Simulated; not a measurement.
The americium ion Am94+, configuration 1s0.5 2p0.5 (fractional occupations, a model configuration).

Calculated with a radial shooting solver on a logarithmic mesh with Libxc functionals: scalar-relativistic Kohn-Sham, r2SCAN, spin-polarised, spherical densities, finite nucleus; open shells are filled with parallel spins first (spin-orbit coupling, left out, can overturn this in heavy ions); meta-GGA in the generalised Kohn-Sham scheme; Fermi nuclear charge, rms radius 5.9048 fm.

Energy parts (hartree):
total: -3223.6425
kinetic: 4280.0279
electron-nucleus: -7503.2645
Hartree: 18.2228
exchange-correlation: -18.6286

Orbitals (lengths in bohr, moments of r in powers of bohr):
orbital,occ.,eigenvalue (hartree),<r^4>
1s up,0.5,-5226.762,1.563e-07
2p up,0.5,-1197.528,0.00001523

The highest occupied level is 2p up at -32586 eV. Spin moment in Bohr magnetons: 1. The density falls to 0.001 e/bohr^3 at r = 0.20 bohr. The electron density at the nucleus is 1.85e+06 e/bohr^3 (large components only). Summed over all electrons, <r^2> = 0.001514 bohr^2, which gives a Langevin (diamagnetic) susceptibility term of -0.0012 x 10^-6 cm^3/mol.

The calculation behind this took 0.04 s of wall time on one thread (processor not recorded).
